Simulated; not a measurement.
Species: Ta. Configuration: [Xe] 4f14 5d3 6s2. Method: scalar-relativistic Kohn-Sham, RPBE, spin-polarised, spherical densities, finite nucleus; open shells are filled with parallel spins first (spin-orbit coupling, left out, can overturn this in heavy ions); Fermi nuclear charge, rms radius 5.3507 fm; computed with a radial shooting solver on a logarithmic mesh with Libxc functionals.

Normalised radial functions P(r) = r R(r), r in bohr:

```
   r/bohr * 5p up, o 6s up (the largest magnitude, 1.02, reaches the edge; | marks zero, & curves that meet)
0.0008021                             &
0.0009413                             &
 0.001096                             *o
 0.001276                             *o
 0.001485                             *o
 0.001743                             *o
 0.002029                             *o
 0.002362                             *o
 0.002772                             *o
 0.003227                             *o
 0.003757                             *o
 0.004373                             *o
 0.005132                             |&
 0.005975                             |&
 0.006956                             |*o
 0.008162                             |*o
 0.009502                             |o*
  0.01106                             |o*
  0.01288                             |o *
  0.01511                             |o *
  0.01759                             |o  *
  0.02048                             o   *
  0.02404                             o    *
  0.02798                            o|     *
  0.03257                            o|     *
  0.03792                           o |      *
   0.0445                           o |     *
  0.05181                           o |     *
  0.06031                           o |   *
  0.07078                           o | *
   0.0824                            o*
  0.09592                          *  |o
   0.1117                       *     | o
    0.131                    *        |  o
   0.1526                    *        |  o
   0.1776                     *       |  o
   0.2084                         *   |o
   0.2426                            o|*
   0.2825                          o  |      *
   0.3288                        o    |           *
   0.3859                        o    |             *
   0.4492                          o  |           *
    0.523                             o     *
   0.6137                          *  |  o
   0.7145                 *           |     o
   0.8318         *                   |       o
   0.9683    *                        |      o
    1.136  *                          |   o
    1.323    *                        o
     1.54        *               o    |
    1.807             *     o         |
    2.104               o  *          |
    2.449             o        *      |
    2.851            o            *   |
    3.346              o            * |
    3.895                o           *|
    4.535                   o         *
    5.322                      o      *
    6.195                         o   *
    7.212                           o *
    8.396                            o*
    9.853                             &
    11.47                             &
```

5p up: eigenvalue -39.807 eV, 3 radial nodes at r = 0.0804, 0.234, 0.584 bohr, <r> = 1.30 bohr, 90 % of the charge inside 1.91 bohr. 6s up: eigenvalue -5.841 eV, 5 radial nodes at r = 0.0222, 0.0886, 0.229, 0.529, 1.32 bohr, <r> = 3.24 bohr, 90 % of the charge inside 4.80 bohr.

Timing: the calculation behind this took 0.41 s of wall time on one thread (processor not recorded).
